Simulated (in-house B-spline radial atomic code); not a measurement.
Ionising neutral hassium with different functionals

Computed with a radial B-spline atomic code at the basis-set limit: scalar-relativistic (spin-free X2C) Hamiltonian, Fermi nucleus of rms radius 5.96664 fm, spin-polarised at highest spin, spherical fractional occupations for the functionals, and exact exchange of hybrids averaged over the configuration. The ionisation energy is the difference of two self-consistent energies, [Rn] 5f14 6d6 7s2 → [Rn] 5f14 6d5 7s2, without Breit or QED terms; ε is the level of the shell that loses the electron (its least bound occupied spin orbital). There is no spin-orbit coupling in this Hamiltonian.

```csv
method,rung,ΔSCF (eV),-ε(6d) (eV)
PBE0,global hybrid,7.71,4.95
B3LYP,global hybrid,8.02,4.94
TPSSh,global hybrid,7.72,4.20
BHandHLYP,global hybrid,7.61,6.11
r2SCAN0,global hybrid,7.44,4.74
B97-1,global hybrid,7.70,4.69
HSE06,range-separated hybrid,7.78,4.61
wB97X,range-separated hybrid,7.65,7.27
CAM-B3LYP,range-separated hybrid,7.88,6.45
LC-wPBE,range-separated hybrid,7.49,7.51
```

Among the functionals, which spreads more, the ΔSCF values or the orbital energies?

The orbital energies: ΔSCF values span about 0.57 eV and the orbital energies 3.30 eV; here energy differences depend much less on the functional than eigenvalues do.

How do they compare with the NIST value?

NIST lists 7.6 eV ± 0.5 (semi-empirical, ground level to ground level). Errors run from -0.16 to +0.42 eV; all lie within about twice that uncertainty, so the table can't rank the methods.

Cost: 10 timed runs behind this needed 1.5 to 14 s of wall time each (median 2 s), on one thread (processor not recorded).
